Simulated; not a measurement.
Reaction (cleavage of the Si–Ga bond): `[CH3][GaH][SiH2]S` + `OCO` → `OCO[SiH2]S` + `[CH3][GaH2]`

Gas-phase electronic energies from the program, PBE0-D4/def2-TZVP geometries. CCSD(T)/CBS is the MP2 limit (def2-TZVPP, def2-QZVPP) plus CCSD(T) − MP2 in def2-TZVPP, frozen cores. This one scheme is used for every species. DFT in def2-TZVPP. B3LYP here is the variant with VWN-RPA as its local correlation; programs differ in this. For Ga outer-core shells are correlated without core-valence functions, which leaves a few kJ/mol of doubt a bond. Scalar relativity is left out up to krypton. Each species was taken in one conformer, which may not be the lowest. Close contacts that the SMILES don't draw, and that count in the energies: S···Ga 2.84 Å in `[CH3][GaH][SiH2]S`.

Q: Is it downhill or uphill in electronic energy at CCSD(T)/CBS, and by how much? (Best estimate.)

A: the program gave: Downhill: ΔE = -0.83 eV.

Q: What do these levels give: r2SCAN-D4, B2PLYP, PBE, r2SCAN, B3LYP, HF/def2-TZVPP, MP2/def2-TZVPP, SCS-MP2/def2-TZVPP, CCSD/def2-TZVPP, HF/def2-QZVPP, HF/CBS(def2), CCSD/CBS(def2)? (Estimate.)

A: the program gave: r2SCAN-D4 -0.78, B2PLYP -0.90, PBE -0.58, r2SCAN -0.78, B3LYP -0.87, HF/def2-TZVPP -1.22, MP2/def2-TZVPP -0.90, SCS-MP2/def2-TZVPP -0.96, CCSD/def2-TZVPP -0.90, HF/def2-QZVPP -1.25, HF/CBS(def2) -1.25, CCSD/CBS(def2) -0.89 eV.

Largest T1 diagnostic among the species: 0.013.

In def2-TZVPP, CCSD(T) changes the Hartree–Fock value by +0.37 eV (the triples alone add +0.05 eV) and MP2 changes it by +0.32 eV. From PBE to PBE0 (25 % exact exchange), in def2-TZVPP and without D4, ΔE moves by −0.10 eV.

Wall times of runs on species here (7 to 11 atoms): PBE0-D4/def2-TZVPP single point (4 runs), 1 to 3.3 s each; r2SCAN-D4/def2-TZVPP single point (4 runs), 1.9 to 4.8 s each; PBE0-D4/def2-TZVP relaxation (4 runs), 6 s to 2.3 min each; CCSD(T)/def2-TZVPP single point (4 runs), 12 s to 2.7 min each. They ran on 2 to 4 threads of AMD EPYC 7R13 or Arm Neoverse V2 (where recorded). Some hosts were shared with other jobs. The program was a development build.
